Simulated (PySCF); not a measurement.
The aim was a calculation of O₃S, charge -1, doublet, geometry from GFN2-xTB (a state made from the parent by changing its charge; the spin is typed, not shown lowest) (in this run its highest filled SCF level lies above zero, so its values depend strongly on the basis, on diffuse functions most of all) with MP2/STO-3G (PySCF).

The PySCF input:
```python
from pyscf import gto, scf, mp

mol = gto.Mole()
mol.atom = '''
O 
S  1 1.492245
O  2 1.492245 2 112.885500
O  2 1.492245 3 112.885500 1 129.521579
'''
mol.basis = 'sto-3g'
mol.charge = -1
mol.spin = 1
mol.verbose = 4
mol.build()

mf = scf.UHF(mol)
mf.kernel()

pt = mp.MP2(mf)
pt.kernel()
print('E(MP2) = %.10f' % pt.e_tot)
mf.analyze()
```

The log (banner, timings and long lists left out):

```
number of NR cGTOs = 24
basis = sto-3g
ecp = {}

******** <class 'pyscf.scf.uhf.UHF'> ********
method = UHF
initial guess = minao
damping factor = 0
level_shift factor = 0
DIIS = <class 'pyscf.scf.diis.CDIIS'>
diis_start_cycle = 1
diis_space = 8
diis_damp = 0
SCF conv_tol = 1e-09
SCF conv_tol_grad = None
SCF max_cycles = 50
direct_scf = True
direct_scf_tol = 1e-13
number electrons alpha = 21  beta = 20
Set gradient conv threshold to 3.16228e-05
site-packages/pyscf/lib/linalg_helper.py:1407: UserWarning: site-packages/pyscf/scf/addons.py:379: matrix a is not strictly positive definite
  warnings.warn('%s:%s: matrix a is not strictly positive definite' %
Traceback (most recent call last):
  File "site-packages/pyscf/lib/linalg_helper.py", line 1401, in cho_solve
  File "site-packages/scipy/linalg/_basic.py", line 300, in solve
  File "site-packages/scipy/linalg/_basic.py", line 84, in _format_emit_errors_warnings
numpy.linalg.LinAlgError: A singular matrix detected: slice(s) [0] are singular.

During handling of the above exception, another exception occurred:

Traceback (most recent call last):
  File "input.py", line 17, in <module>
  File "<string>", line 2, in kernel
  File "site-packages/pyscf/scf/hf.py", line 2099, in scf
  File "site-packages/pyscf/scf/hf.py", line 127, in kernel
  File "site-packages/pyscf/scf/uhf.py", line 931, in get_init_guess
  File "site-packages/pyscf/scf/hf.py", line 2047, in get_init_guess
  File "site-packages/pyscf/scf/uhf.py", line 944, in init_guess_by_minao
  File "site-packages/pyscf/scf/hf.py", line 483, in init_guess_by_minao
  File "site-packages/pyscf/scf/addons.py", line 379, in project_mo_nr2nr
  File "site-packages/pyscf/lib/linalg_helper.py", line 1409, in cho_solve
  File "site-packages/scipy/linalg/_basic.py", line 300, in solve
  File "site-packages/scipy/linalg/_basic.py", line 84, in _format_emit_errors_warnings
numpy.linalg.LinAlgError: A singular matrix detected: slice(s) [0] are singular.
```

Find the mistake and give the fix.

Row 3 names one atom for both the bond and the angle. The program stops before any SCF cycle: `numpy.linalg.LinAlgError: A singular matrix detected: slice(s) [0] are singular.`. Mend: name two different atoms.
```diff
 S  1 1.492245
-O  2 1.492245 2 112.885500
+O  2 1.492245 1 112.885500
 O  2 1.492245 3 112.885500 1 129.521579
```
The mended run converges to -614.33618 Eh.
